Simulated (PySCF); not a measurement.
An unknown is described by computed data only.

Formula: C3H7BO2.

| Quantity | Value |
| --- | --- |
| Triplet | lowest triplet excitation (Tamm–Dancoff): 7.60 eV [TDA CAM-B3LYP/def2-SVPD] |
| XPS | B1s 197.0, C1s 290.1, C1s 290.5 (×2), O1s 538.9 (×2) eV [ΔSCF SCAN, pcX-2 on the ionised atom, pcseg-1 elsewhere, spin-free X2C] |
| UV, first state | lowest singlet excitation: 7.72 eV (161 nm, f = 0.000) [TDDFT CAM-B3LYP/def2-SVPD] |
| 13C NMR | chemical shifts (computed TMS as zero) by class: 6.6 (2 C), -3.6 (1 C) ppm [GIAO PBE0/pcSseg-1] |
| Dipole | 1.36 D [CAM-B3LYP/def2-SVPD] |
| UV, strongest line | among the 10 lowest singlet transitions: S7 at 8.50 eV (146 nm, f = 0.222) [TDDFT CAM-B3LYP/def2-SVPD] |
| Valence photoelectron | vertical ionisation energy: 10.62 eV [ΔSCF CAM-B3LYP/def2-SVPD] |
| Rotational structure | rotational constants A, B, C: 6.856, 2.500, 2.136 GHz [PBE0-D3(BJ)/def2-SVP] |
| Couplings | largest of the computed one-bond spin–spin couplings (means over like bonds): 13C–1H +173.5 (×2), 13C–1H +168.7 (×2), 13C–1H +151.7, 13C–11B +90.3, 17O–1H -83.0 (×2), 13C–13C +18.1, 13C–13C +10.1 (×2), 17O–11B -8.5 (×2) Hz [B3LYP/pcJ-1, spin–dipole term left out for some pairs] |
| 1H NMR | chemical shifts (computed TMS as zero) by class: 3.57 (2 H), 0.67 (2 H), 0.56 (2 H), -0.80 (1 H) ppm [GIAO PBE0/pcSseg-1] |

The electronic properties come from PySCF, for the isolated species, density fitting. Levels stand in brackets. Isolated species at its PBE0-D3(BJ)/def2-SVP geometry (one conformer only). NMR values are class means; diastereotopic atoms form classes of their own.

Task: Give a SMILES that accounts for the data.

Result: Numbering: `[OH:1][B:2]([OH:3])[CH:4]1[CH2:5][CH2:6]1`. 3 carbons fall into 2 classes; from least to most shielded: three-membered-ring carbon [C5/C6] (6.6 ppm, 2 C), ring sp3 carbon bound to boron [C4] (-3.6 ppm). Hydrogen classes from least to most shielded: 2 H on 2 boron-bound oxygens, O1/O3 (3.57 ppm, a mean of values up to 0.7 ppm apart in this geometry), 2 H on 2 three-membered-ring carbons, C5/C6 (0.67 ppm), 2 H on 2 three-membered-ring carbons, C5/C6 (0.56 ppm), 1 H on an sp3 carbon bound to boron, C4 (-0.80 ppm). The couplings run between: +173.5 Hz, three-membered-ring carbon [C5] and its hydrogen (with 1 like pair); +168.7 Hz, three-membered-ring carbon [C5] and its hydrogen (with 1 like pair); +151.7 Hz, sp3 carbon bound to boron [C4] and its hydrogen; +90.3 Hz, sp3 carbon bound to boron [C4] and three-coordinate boron [B2]; -83.0 Hz, boron-bound oxygen [O1] and its hydrogen (with 1 like pair); +18.1 Hz, three-membered-ring carbon [C5] and three-membered-ring carbon [C6]; +10.1 Hz, sp3 carbon bound to boron [C4] and three-membered-ring carbon [C5] (with 1 like pair); -8.5 Hz, boron-bound oxygen [O1] and three-coordinate boron [B2] (with 1 like pair). The core levels belong to: B1s 197.0 eV, three-coordinate boron [B2]; C1s 290.1 eV, sp3 carbon bound to boron [C4]; C1s 290.5 eV, three-membered-ring carbon [C5/C6]; O1s 538.9 eV, boron-bound oxygen [O1/O3]. One atom of each topological class was ionised and stands for its class. The optimised geometry has point group Cs and is an asymmetric top. Structure: cyclopropylboronic acid (`OB(O)C1CC1`). Computed isomers that give other values at the same levels: `B1OCCCO1` (core binding energies: B1s 196.9, C1s 291.2, C1s 292.5 (×2), O1s 538.6 (×2) eV). The assignments are read from this structure; whether some other isomer fits the data as well wasn't checked.

The values belong to the conformer `[OH:1][B:2]([OH:3])[CH:4]1[CH2:5][CH2:6]1`: O1–B2–C4–C5 34°, H–O1–B2–O3 0°, H–O3–B2–O1 180°.

Timing: 6 timed runs behind this (inputs of 13 atoms) took 11 s to 2.7 min of wall time each (median 25 s), on one thread of Intel Xeon Platinum 8488C (where recorded). Of these: PBE0/pcSseg-1 NMR shielding, 11 s; PBE0-D3(BJ)/def2-SVP geometry optimisation, 22 s; B3LYP/pcJ-1 indirect spin-spin coupling, 27 s; TDDFT CAM-B3LYP/def2-SVPD, 2.7 min. Each time covers all that its run computed. Some hosts were shared, so the times are rough.
